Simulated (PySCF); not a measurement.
Match the calculated data to a structure.

All candidates are C4H8F2O2.

- 1H NMR: chemical shifts (computed TMS as zero) by class: 5.74 (2 H), 5.73 (2 H), 5.47 (1 H), 1.63 (3 H) ppm [GIAO PBE0/pcSseg-1]
- Dipole: 1.04 D [CAM-B3LYP/def2-SVPD]
- Triplet: lowest triplet excitation (Tamm–Dancoff): 8.37 eV [TDA CAM-B3LYP/def2-SVPD]
- UV, strongest line: among the 8 lowest singlet transitions: S7 at 9.63 eV (129 nm, f = 0.057) [TDDFT CAM-B3LYP/def2-SVPD]
- NMR, other nuclei: isotropic shieldings of nuclei other than C and H, by class: 205 (2 O), 349 (2 F) ppm [GIAO PBE0/pcSseg-1]
- Polarisability: 61.0 au [CAM-B3LYP/def2-SVPD]
- Rotational structure: rotational constants A, B, C: 2.915, 1.315, 1.037 GHz [GFN2-xTB]
- 13C NMR: chemical shifts (computed TMS as zero) by class: 104.2 (2 C), 103.2 (1 C), 25.5 (1 C) ppm [GIAO PBE0/pcSseg-1]
- UV, first state: lowest singlet excitation: 8.57 eV (145 nm, f = 0.012) [TDDFT CAM-B3LYP/def2-SVPD]

Gas-phase values; electronic properties from PySCF, density fitting. Levels stand in brackets. Isolated species at its GFN2-xTB geometry (one conformer only). Each NMR value is the plain mean over a class of atoms that symmetry, rotation or inversion makes alike.

Problem. Which candidate is it?
A. `CC(OCF)OCF`
B. `COC(OC)C(F)F`
C. `COCC(F)(F)OC`

Solution. A. It is `CC(OCF)OCF`. Numbering: `[CH3:1][CH:2]([O:3][CH2:4][F:5])[O:6][CH2:7][F:8]`. Its formula, C4H8F2O2, gives 0 degrees of unsaturation, so no ring and no π bond. 4 carbons fall into 3 classes; from least to most shielded: sp3 C–F carbon [C4/C7] (104.2 ppm, 2 C, up to 5.6 ppm apart in this geometry), sp3 carbon bearing two oxygens [C2] (103.2 ppm), methyl carbon [C1] (25.5 ppm). Hydrogen classes from least to most shielded: 2 H on 2 sp3 C–F carbons, C4/C7 (5.74 ppm), 2 H on 2 sp3 C–F carbons, C4/C7 (5.73 ppm), 1 H on an sp3 carbon bearing two oxygens, C2 (5.47 ppm), 3 H on a methyl carbon, C1 (1.63 ppm). The other shieldings belong to: 205 ppm, ether oxygen [O3/O6]; 349 ppm, alkyl fluorine [F5/F8]. The optimised geometry has point group C1 and is an asymmetric top.

The others, at the same levels:
- `COC(OC)C(F)F` fails: its computed 13C shifts are 123.3 (1 C), 109.0 (1 C), 57.3 (2 C) ppm, 1H shifts are 5.98 (1 H), 4.40 (1 H), 3.64 (6 H) ppm and rotational constant A is 2.714 GHz (against 2.915 GHz).
- `COCC(F)(F)OC` fails: it has 4 carbon classes against 3; its computed 13C shifts are 131.9 (1 C), 77.3 (1 C), 61.4 (1 C), 51.4 (1 C) ppm, 1H shifts are 3.85 (3 H), 3.78 (2 H), 3.61 (3 H) ppm and lowest singlet excitation is 7.56 eV (164 nm, f = 0.011) (against 8.57 eV).

Each candidate is one conformer, not necessarily the lowest. The conformers computed, where there is a choice (atom-mapped SMILES and torsion angles):
- `[CH3:1][CH:2]([O:3][CH2:4][F:5])[O:6][CH2:7][F:8]`: C1–C2–O3–C4 -178°, C2–O3–C4–F5 -64°, C1–C2–O6–C7 -110°, C2–O6–C7–F8 70°
- `[CH3:1][O:2][CH:3]([O:4][CH3:5])[CH:6]([F:7])[F:8]`: C1–O2–C3–O4 -61°, O2–C3–O4–C5 172°, O2–C3–C6–F7 -145°
- `[CH3:1][O:2][CH2:3][C:4]([F:5])([F:6])[O:7][CH3:8]`: C1–O2–C3–C4 -71°, O2–C3–C4–F5 -34°, C3–C4–O7–C8 180°

Wall time of the runs with 16 atoms in the input: PBE0/pcSseg-1 NMR shielding (3 runs), 19 to 55 s each; TDDFT CAM-B3LYP/def2-SVPD (2 runs), 75 to 78 s each. They ran on one thread of various AMD EPYC and Arm Neoverse processors. Each time covers all that its run computed. The hosts were shared with other jobs, which can slow a run.
